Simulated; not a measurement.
Computed with an electronic-structure code on PBE0-D4/def2-TZVP structures; ΔE is electronic, products minus reactants. CCSD(T)/CBS is the MP2 limit (def2-TZVPP, def2-QZVPP) plus CCSD(T) − MP2 in def2-TZVPP, frozen cores. This one scheme is used for every species. Functionals use def2-TZVPP. Scalar relativity is left out up to krypton. One conformer a species, not always the lowest.

Consider the cleavage of the Zn–B bond: `CO[BH][ZnH]` + CH₃OH → `C[O][ZnH]` + `BOC`.

CCSD(T)/CBS gives -17.1 kcal/mol.

(1) Another level gave -16.4 kcal/mol. Which?
A. LC-ωPBE/def2-TZVPP
B. B2PLYP/def2-TZVPP
C. HF/def2-TZVPP
D. PBE-D4/def2-TZVPP

(2) What do rigid-rotor, harmonic-oscillator terms from PBE0-D4/def2-TZVP frequencies (298.15 K, 1 bar) make of the CCSD(T)/CBS value? (Best estimate.)

Largest T1 diagnostic among the species: 0.017.

Answers

(1) A. LC-ωPBE -16.4, B2PLYP -18.1, PBE-D4 -14.3, HF/def2-TZVPP -19.7 kcal/mol.

(2) The calculation gave: ΔZPE = -0.9 kcal/mol, ΔH = -18.2 kcal/mol, ΔS = 4 J/(mol·K), ΔG = -18.5 kcal/mol.

At CCSD(T), def2-SVP lies −1.0 kcal/mol from the extrapolated value and def2-TZVPP +0.2 kcal/mol. In def2-TZVPP, CCSD(T) changes the Hartree–Fock value by +2.8 kcal/mol (the triples alone add +0.3 kcal/mol) and MP2 by +1.3 kcal/mol.

Wall times of runs on species here (6 to 8 atoms): CCSD(T)/def2-SVP single point (2 runs), 0.55 to 0.65 s each on 2 to 4 threads; CCSD(T)/def2-QZVPP single point, 87 s on 2 threads. The processor was Arm Neoverse V1 (where recorded). Some hosts were shared, so the times are rough. The program was a development build.
